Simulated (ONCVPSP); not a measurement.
# fermium (Fm): ONCV pseudisation with LDA (Perdew-Zunger), fully relativistic reference atom.

Fm (Z = 100), optimised norm-conserving Vanderbilt (ONCV), made with ONCVPSP 4.0.1 (LDA (Perdew-Zunger), fully relativistic). Core [Xe] 4f14 5d10, reference 5f12 6s2 6p6 6d0.5 7s1.5. Waves: 6s+7s: rc 2.20 bohr, ncon 3, nbas 7, qcut 4.9 1/bohr, 3 projectors, debl 2.6 Ha; 6p: rc 2.45 bohr, ncon 3, nbas 6, qcut 7.1 1/bohr, 2 projectors, debl 3.8 Ha; 6d: rc 4.00 bohr, ncon 4, nbas 8, qcut 4.5 1/bohr, 2 projectors, debl 0.8 Ha; 5f: rc 0.90 bohr, ncon 4, nbas 9, qcut 10.8 1/bohr, local. Local part: the f channel. Core correction: polynomial model core, fcfact 0.35.

Open shells are filled in proportion to 2j + 1.

All-electron outer shells of the reference configuration (LDA (Perdew-Zunger), scalar-relativistic, ld1.x):

```json
{"shell": "5d", "level (eV)": "-136.51", "outermost node (bohr)": "0.37", "outermost maximum (bohr)": "0.68"}
{"shell": "6s", "level (eV)": "-60.34", "outermost node (bohr)": "0.66", "outermost maximum (bohr)": "1.14"}
{"shell": "6p", "level (eV)": "-25.12", "outermost node (bohr)": "0.76", "outermost maximum (bohr)": "1.39"}
{"shell": "5f", "level (eV)": "-5.12", "outermost node (bohr)": "0.37", "outermost maximum (bohr)": "0.82"}
{"shell": "7s", "level (eV)": "-4.34", "outermost node (bohr)": "1.50", "outermost maximum (bohr)": "3.14"}
{"shell": "6d", "level (eV)": "-0.75", "outermost node (bohr)": "0.91", "outermost maximum (bohr)": "2.45"}
```

Task: Does this generation succeed?

Result: No. ONCVPSP 4.0.1 stopped with "oncvpsp_r: lschvkbb convergence ERROR, n= 4 l= 3": the bound-state solver with the separable projectors failed.

Time and hardware: the ONCVPSP run behind this lasted 4 s of wall time on one thread (processor not recorded).
